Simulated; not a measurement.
Reactions of CH3FSSi, SMILES `F[SiH2]C=S`.

Calculated with an electronic-structure code (gas phase, PBE0-D4/def2-TZVP geometries, no zero-point term in ΔE). CCSD(T)/CBS is the MP2 limit (def2-TZVPP, def2-QZVPP) plus CCSD(T) − MP2 in def2-TZVPP, frozen cores. This one scheme is used for every species. DFT in def2-TZVPP. Elements past krypton have def2 core potentials. For Ga, Se, Sn outer-core shells are correlated without core-valence functions, which leaves a few kJ/mol of doubt a bond. Scalar relativity is left out up to krypton. One conformer a species, not always the lowest. Close contacts that the SMILES don't draw, and that count in the energies: O···Ga 2.13 Å in `B[CH]([GaH2])CO`.

| reaction | CCSD(T)/CBS(def2) (kJ/mol) |
| --- | --- |
| `F[SiH2]C=S` + `N[SiH2]S` → `N[SiH2]S[SiH2]F` + `C=S` | -74 |
| `F[SiH2]C=S` + `O[SiH](O)F` → `O[SiH](F)O[SiH2]F` + `C=S` | -125 |
| `F[SiH2]C=S` + `NB(F)[SeH]` → `S=C[SiH2][SeH]` + `NB(F)F` | -19 |
| `F[SiH2]C=S` + HCl → `F[SiH2]Cl` + `C=S` | -101 |
| `F[SiH2]C=S` + H₂ → `C=S` + `F[SiH3]` | ? |
| `F[SiH2]C=S` + `OCS` → `S=COCS` + `F[SiH3]` | ? |
| `F[SiH2]C=S` + `C[SiH](F)S` → `F[SiH2][SiH](F)S` + `CC=S` | ? |
| `F[SiH2]C=S` + `B[CH]([GaH2])CO` → `B[CH]([GaH2])[SiH2]F` + `OCC=S` | -12 |
| `F[SiH2]C=S` + `CC(F)F` → `CC(F)(F)[SiH2]F` + `C=S` | 36 |
| `F[SiH2]C=S` + `[SnH4]` → `S=C[SiH2][SnH3]` + H–F | 97 |

(1) Fill in the missing values. (Estimate.)

Largest T1 diagnostic: 0.016, for `C=S`.

Answers

(1) The calculation gave: `F[SiH2]C=S` + H₂ → `C=S` + `F[SiH3]`: -14.9 kJ/mol; `F[SiH2]C=S` + `OCS` → `S=COCS` + `F[SiH3]`: +9.2 kJ/mol; `F[SiH2]C=S` + `C[SiH](F)S` → `F[SiH2][SiH](F)S` + `CC=S`: +46.2 kJ/mol.

Wall times of runs on species here (2 to 13 atoms): PBE0-D4/def2-TZVPP single point (26 runs), 0.05 to 5.5 s each on 2 to 4 threads, plus one NVIDIA H100 GPU for one of the runs; PBE0-D4/def2-TZVP vibrational analysis (19 runs), 0.15 s to 2.1 min each on 2 to 4 threads. They ran on various AMD EPYC, Arm Neoverse and Intel Xeon processors (where recorded). Some hosts and some GPUs were shared, and the program was a development build.
